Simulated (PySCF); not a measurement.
# Broadened absorption spectrum of Ru(C5H4Me)(CO)2(OH)

Species: Ru(C5H4Me)(CO)2(OH), C₈H₈O₃Ru (singlet state).
Structure used (PBE0-D3(BJ)/def2-SVP), in Å, numbered top down from 1:
```xyz
20
C8H8O3Ru angstrom
Ru     0.5122   -0.0349   -0.8141
C     -0.7702    0.0493    1.0614
C     -2.2570    0.1745    1.1069
C     -0.0148   -1.1541    1.0967
C      1.3724   -0.8519    1.1064
C      1.4948    0.5806    1.0829
C      0.1872    1.1316    1.0517
H     -2.5962    1.0867    0.5964
H     -2.6143    0.2192    2.1485
H     -2.7356   -0.6861    0.6198
H     -0.4373   -2.1553    1.0189
H      2.1876   -1.5717    1.1369
H      2.4260    1.1448    1.1084
H     -0.0585    2.1930    1.0543
C      2.0188    0.1359   -1.8826
O      2.9823    0.2705   -2.4910
C     -0.4891    1.0573   -1.9249
O     -1.1297    1.7674   -2.5596
O     -0.1224   -1.7233   -1.7310
H     -0.0938   -1.6194   -2.6868
```

Computed, not measured: TDDFT B3LYP/def2-SVPD, vertical, gas phase, core orbitals frozen in the response, def2 core potentials past Kr (PySCF). Spin–orbit coupling is left out.

Broadening: Gaussians 0.4 eV wide at half height, area fixed by f = 4.319×10⁻⁹ ∫ε dν̃. The width is an assumption, not a result. The curve ends short of the highest state used, and states not computed would add to its high-energy end.

λ (nm), ε (L mol⁻¹ cm⁻¹) and a bar:
```
    286.6        320 ###################
    292.4        217 #############
    298.2        196 ###########
    304.0        214 ############
    309.8        235 ##############
    315.6        236 ##############
    321.3        220 #############
    327.1        204 ############
    332.9        214 ############
    338.7        262 ###############
    344.5        343 ####################
    350.2        429 #########################
    356.0        494 #############################
    361.8        515 ##############################
    367.6        486 ############################
    373.4        418 ########################
    379.2        330 ###################
    384.9        243 ##############
    390.7        166 ##########
    396.5        106 ######
    402.3         65 ####
    408.1         38 ##
    413.8         22 #
    419.6         13 #
    425.4          8 
    431.2          5 
    437.0          4 
    442.8          3 
    448.5          2 
    454.3          2 
    460.1          1 
    465.9          1 
    471.7          1 
    477.4          0 
    483.2          0 
    489.0          0 
    494.8          0 
    500.6          0 
    506.4          0 
    512.1          0 
    517.9          0 
    523.7          0 
    529.5          0 
    535.3          0
```

**Question.** Where are the band maxima, and which computed states make them?

**Answer.** 361 nm (3.43 eV), ε about 520, made up of S2 (99%); 313 nm (3.96 eV), ε about 240, made up of S3 (72%) and S4 (22%) (ε in L mol⁻¹ cm⁻¹; maxima over ε = 5, shares over 10%). At its high-energy end, 4.33 eV, the curve is still rising (ε about 330, from S6 and S8). The states used: S1 2.92 eV (f 0.0000); S2 3.43 eV (f 0.0076); S3 3.92 eV (f 0.0026); S4 4.07 eV (f 0.0010); S5 4.24 eV (f 0.0004); S6 4.38 eV (f 0.0008); S7 4.49 eV (f 0.0003); S8 4.60 eV (f 0.0095); S9 4.83 eV (f 0.021); S10 4.93 eV (f 0.0010).

**Question.** What would ε be at 3.43 eV, the highest of these maxima, with half the width (0.2 eV)?

**Answer.** About 1020 L mol⁻¹ cm⁻¹ against 515, a factor of about 1.99; a lone state at its own centre would give exactly 2.

**Question.** Does any computed singlet lie in the visible range?

**Answer.** S1 lies in the visible range (380 to 750 nm), at 425 nm, dark in the vertical dipole picture (f under 0.0005); light of that wavelength is violet, and its complementary colour is yellow-green; a Tamm–Dancoff triplet lies at 501 nm, without intensity as long as spin–orbit coupling is left out.

**Question.** Coming from long wavelengths, where does ε first pass 100 L mol⁻¹ cm⁻¹?

**Answer.** At about 397 nm (3.12 eV), 0.21 eV above S1.

On one thread, Arm Neoverse V2 (aarch64), shared host with 32 logical CPUs at a one-minute load of 18, this took 3.1 min of wall time (grids of density and orbitals included) and 1.6 GiB of memory at its peak.
